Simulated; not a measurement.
Series GeMe2X2: PBE-D4/def2-SVP single points on relaxed structures, gas phase. Binding counts from free atoms in the multiplicity of their measured ground term, without zero-point energy. The structures are stationary points that may keep the symmetry of their start.

| species | atoms | state | geometry | HOMO (eV) | LUMO (eV) | gap (eV) | binding per atom (eV) | point group (within 0.1 Å) |
| --- | --- | --- | --- | --- | --- | --- | --- | --- |
| GeF2Me2 (C2H6F2Ge) | 11 | singlet | r2SCAN-D4/def2-SVP | -7.41 | 0.08 | 7.49 | 3.97 | C2v |
| Ge(CCH)2Me2 (C6H8Ge) | 15 | singlet | PBE0-D4/def2-SVP | -6.48 | -0.70 | 5.78 | 4.43 | C2v |
| Ge(SMe)2Me2 (C4H12GeS2) | 19 | singlet | r2SCAN-D4/def2-SVP | -5.21 | -0.14 | 5.07 | 3.82 | – |
| GeEt2Me2 (C6H16Ge) | 23 | singlet | r2SCAN-D4/def2-SVP | -6.18 | 0.59 | 6.78 | 4.00 | – |
| GeMe2(NEt2)2 (C10H26GeN2) | 39 | singlet | PBE-D4/def2-SVP | -4.31 | 0.38 | 4.69 | 4.11 | – |

The gap (eV) runs from 4.69 (GeMe2(NEt2)2) to 7.49 (GeF2Me2).

Run times: 15 of the runs behind this (inputs of 11 to 39 atoms) needed 1.4 to 32 s of wall time each (median 6.5 s), on 2 to 4 threads of AMD EPYC 7R13 or Intel Xeon at 2.7 GHz, plus one NVIDIA H100 GPU for 10 of the runs. The hosts and some GPUs were shared, so the times are rough. The program was a development build.
